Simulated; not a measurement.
Ac+, 88 electrons, occupied as [Rn] 7s2. Method: Dirac Kohn-Sham, PBEsol, spin-unpolarised, spherical densities, point nucleus; computed with a radial shooting solver on a logarithmic mesh with Libxc functionals.

Spin-orbit splittings of the eigenvalues, e(l+1/2) - e(l-1/2), with zeta = 2 splitting/(2l+1) and mean radii in bohr:

shell  occ.  splitting (eV)  zeta (eV)  <r> j=l-1/2  <r> j=l+1/2
2p        6            3250       2166      0.04833      0.05815
3p        6           742.0      494.7       0.1455       0.1633
3d       10           153.0      61.22       0.1411       0.1463
4p        6           190.2      126.8       0.3366       0.3725
4d       10           35.24      14.10       0.3711       0.3820
4f       14           8.876      2.536       0.3761       0.3817
5p        6           42.76      28.51       0.7478       0.8282
5d       10           6.182      2.473       0.9451       0.9747
6p        6           6.860      4.574        1.797        2.026

Time and hardware: the calculation behind this took 0.22 s of wall time on one thread (processor not recorded).
